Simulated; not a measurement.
The aim was a calculation of Cl₃Sb (SMILES [Cl][Sb]([Cl])[Cl]), singlet, at a GFN2-xTB geometry (core potentials on Sb) with B3LYP/def2-SV(P).

The input:
Input:
```yaml
crystal:
  periodic: [true, true, true]
  atoms:
    - {symbol: Sb, position_ang: [0.00484300, -0.00078460, 0.61928673]}
    - {symbol: Cl, position_ang: [-1.76019696, -0.96558664, -0.60678369]}
    - {symbol: Cl, position_ang: [0.03597192, 2.00418831, -0.61706773]}
    - {symbol: Cl, position_ang: [1.70969605, -1.03624788, -0.63400877]}
basis:
  gaussian:
    orbitals: def2-SV_P_.json
hamiltonian:
  xc: b3lyp
```
The basis file holds def2-SV(P) in the JSON format of the Basis Set Exchange.

It wrote (shortened):

```
Error: YAML parse error: error: line 2 column 3: crystal: missing field `lattice` (a structure is typed as `lattice` and `atoms`, a molecule's as `atoms` in Å alone, or read from a run's directory, `checkpoint`)
 --> <input>:2:3
  |
1 | crystal:
2 |   periodic: [true, true, true]
  |   ^ crystal: missing field `lattice` (a structure is typed as `lattice` and `atoms`, a molecule's as `atoms` in Å alone, or read from a run's directory, `checkpoint`)
3 |   atoms:
4 |     - {symbol: Sb, position_ang: [0.00484300, -0.00078460, 0.619286…
  |
```

Find the mistake and give the fix.

periodic was left true beside a Gaussian basis. The program stops before any SCF cycle: `Error: YAML parse error: error: line 2 column 3: crystal: missing field 'lattice' (a structure is typed as 'lattice' and 'atoms', a molecule's as 'atoms' in Å alone, or read from a run's directory, 'checkpoint')`. Mend: periodic: [false, false, false].
```diff
 crystal:
-  periodic: [true, true, true]
+  periodic: [false, false, false]
   atoms:
```
The mended run converges to -1620.64732 Eh.
